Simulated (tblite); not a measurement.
Species: C4H8BNSi.
Numbering: `[CH:1]#[C:2][CH2:3][BH2-:4][N+:5]#[C:6][SiH3:7]` (hydrogens: H8 on C1; H9, H10 on C3; H11, H12 on B4; H13, H14, H15 on Si7)

Cartesian coordinates in Å at the GFN2-xTB level; atoms count from 1:
```xyz
15
C4H8BNSi angstrom
C     -1.949   -1.349    1.119
C     -1.893   -0.281    0.576
C     -1.772    0.982   -0.101
B     -0.894    0.872   -1.509
N      0.408    0.385   -1.107
C      1.395   -0.033   -0.679
Si     2.962   -0.725    0.039
H     -2.033   -2.276    1.601
H     -1.314    1.706    0.578
H     -2.768    1.345   -0.361
H     -0.737    1.944   -2.007
H     -1.343    0.065   -2.261
H      2.596   -1.972    0.704
H      3.871   -0.938   -1.086
H      3.468    0.283    0.968
```

Level: GFN2-xTB in tblite, geometry and Hessian alike; calculated harmonic values, unscaled, isolated species. This tight-binding method is rough: wavenumbers can miss measured ones by several per cent, in bad cases by 10 to 20. Modes of hydrogen on boron and silicon can be 10 to 20 % off. One conformer, not necessarily the lowest. The optimisation stopped once no atom felt more than 0.01 eV/Å.

Lowest wavenumbers of the output (negative numbers stand for imaginary wavenumbers):
```
mode    cm-1
  1     -21.1
  2      26.7
  3      68.3
  4     115.9
  5     162.3
  6     207.2
  7     283.5
  8     301.2
  9     362.1
 10     448.8
 11     526.3
 12     529.6
 13     532.6
 14     622.2
 15     631.1
```

**Question.** Is this structure a minimum?

**Answer.** Not by this Hessian. 1 mode is imaginary beyond 20i (21i cm⁻¹), so at this level the point lies at or near a first-order saddle. The curvature is small, so loose convergence or finite differences may be the whole cause.

**Question.** Which atoms move in the imaginary mode?

**Answer.** 21i: H13 (Si–H hydrogen) 32 %, H15 (Si–H hydrogen) 32 %, H14 (Si–H hydrogen) 32 %. These are shares of the mass-weighted motion.

**Question.** What is the remedy?

**Answer.** Step along that mode in both directions, optimise again with tighter thresholds and repeat the frequencies. The zero-point energy of this point (62.9 kcal/mol) counts the 38 real modes alone, and thermal corrections from it aren't those of a minimum.

Time: 0.46 s wall. Hardware: one thread of an Arm Neoverse V1, on a shared host. This covers the Hessian and the dipole derivatives.
